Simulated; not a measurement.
A series at Si: from `C[SiH2][SiH2]O`, ligands are replaced one by one, each step taking up H₂O and setting free H₂; n counts the steps. PBE0-D4/def2-TZVP geometries. Each molecule was computed in one conformer, which needn't be the lowest.

CBS adds triple-zeta CCSD(T) − MP2 to the MP2 limit, frozen cores; atoms without spin–orbit coupling. 

```json
{"n": "0", "molecule": "`C[SiH2][SiH2]O`", "atomization energy, CCSD(T)/CBS (kJ/mol)": "4088.2"}
{"n": "1", "molecule": "`C[SiH](O)[SiH2]O`", "atomization energy, CCSD(T)/CBS (kJ/mol)": "?"}
{"n": "2", "molecule": "`C[SiH](O)[SiH](O)O`", "atomization energy, CCSD(T)/CBS (kJ/mol)": "5279.6"}
{"n": "3", "molecule": "`C[SiH](O)[Si](O)(O)O`", "atomization energy, CCSD(T)/CBS (kJ/mol)": "5899.3"}
```

Q: By hand: fit a straight line y = ȳ + b (n − n̄) to the 3 given rows and predict n = 1.

A: n̄ = 1.667, ȳ = 5089.03; Σ(n − n̄)(y − ȳ) = 2811.93, Σ(n − n̄)² = 4.667, so b = 602.51 kJ/mol a step. Prediction: 5089.03 + (602.51) × (-0.667) = 4687.2 kJ/mol.

Q: By hand: compare with the computed value, 4674.3 kJ/mol, and give the steps along the whole series.

A: The line misses by -12.9 kJ/mol (computed minus predicted). Steps: 586.1, 605.3, 619.7 kJ/mol.

The steps differ by up to 33.6 kJ/mol, small against a whole step but well beyond the method's doubt, so the ligands' effects don't simply add. The miss is 0.7 % of the series' range. The energies themselves are unsure by some kJ/mol a bond, though much of that is common to the series.

Wall times of runs on species here (12 to 15 atoms): PBE0-D4/def2-TZVP relaxation (4 runs), 30 to 76 s each on 2 to 4 threads, plus one NVIDIA H100 GPU for 2 of the runs; PBE0-D4/def2-TZVP vibrational analysis, 2.2 min on 4 threads. They ran on various AMD EPYC and Arm Neoverse processors. The hosts and some GPUs were shared, so the times are rough. The program was a development build.
